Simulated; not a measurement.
`C[O][In]([OH])[F]` + H–F → `[OH][In]([F])[F]` + CH₃OH at 500 K and 1 bar (ligand exchange at the In–O bond).

Gas-phase electronic energies from the program, PBE0-D4/def2-TZVP geometries. CCSD(T)/CBS is the MP2 limit (def2-TZVPP, def2-QZVPP) plus CCSD(T) − MP2 in def2-TZVPP, frozen cores. This one scheme is used for every species. Elements past krypton have def2 core potentials. For In outer-core shells are correlated without core-valence functions, which leaves a few kJ/mol of doubt a bond. One conformer a species, not always the lowest.

```tsv
species	CCSD(T)/CBS energy (Eh)	H − E (kJ/mol)	S (J/(mol·K))
`C[O][In]([OH])[F]`	-480.45674	195.3	448.5
H–F	-100.39570	39.4	188.7
`[OH][In]([F])[F]`	-465.24461	78.5	375.8
CH₃OH	-115.61712	157.0	265.4
```

H − E and S are ideal-gas, rigid-rotor, harmonic terms from PBE0-D4/def2-TZVP, for one conformer and one mirror image of each species. 1 Eh = 2625.50 kJ/mol, R = 8.31446 J/(mol·K).

Problem. By hand: ΔE, ΔH, ΔS and ΔG.

Solution. ΔE = (-465.24461) + (-115.61712) − (-480.45674) − (-100.39570) = -0.00929 Eh = -24.4 kJ/mol. Δ(H − E) = 78.5 + 157.0 − 195.3 − 39.4 = 0.8, so ΔH = -23.6 kJ/mol. ΔS = 375.8 + 265.4 − 448.5 − 188.7 = 4.0 J/(mol·K). ΔG = -23.6 − 500 × (4.0)/1000 = -25.6 kJ/mol.

Problem. By hand: the equilibrium constant, and the temperature at which ΔG would vanish if ΔH and ΔS stayed fixed.

Solution. log₁₀ K = −ΔG/(RT ln 10) = 2.7. ΔH and −TΔS have one sign here, so there is no such temperature. One of them is within its doubt of zero, so this could turn.

The number of gas molecules stays the same, so ΔS is small and ΔH decides. A doubt of 5 kJ/mol in ΔE shifts log₁₀ K by 0.5 here. Other conformers and mirror images would add mixing entropy, several J/(mol·K) or more a flexible species. Modes under 60 cm⁻¹, often nearly free rotors, make the harmonic entropy too high. These are equilibria of isolated gas molecules and say nothing of rates. Largest T1 diagnostic: 0.018 (customary marks: 0.02 for closed shells, 0.045 for open ones).

Wall times of runs on species here (2 to 9 atoms): PBE0-D4/def2-TZVPP single point (4 runs), 0.15 to 2.9 s each on 2 to 4 threads; PBE0-D4/def2-TZVP relaxation (4 runs), 0.76 to 34 s each on 2 to 4 threads; MP2/def2-QZVPP single point (2 runs), 4.8 to 18 s each on 4 threads; CCSD(T)/def2-TZVPP single point (4 runs), 0.25 s to 4.3 min each on 2 to 4 threads; PBE0-D4/def2-TZVP vibrational analysis (4 runs), 1.2 s to 2.3 min each on 2 to 4 threads; CCSD(T)/def2-QZVPP single point (2 runs), 0.75 to 87 s each on 2 threads. The processor was Arm Neoverse V1 (where recorded). Some hosts were shared with other jobs. The program was a development build.
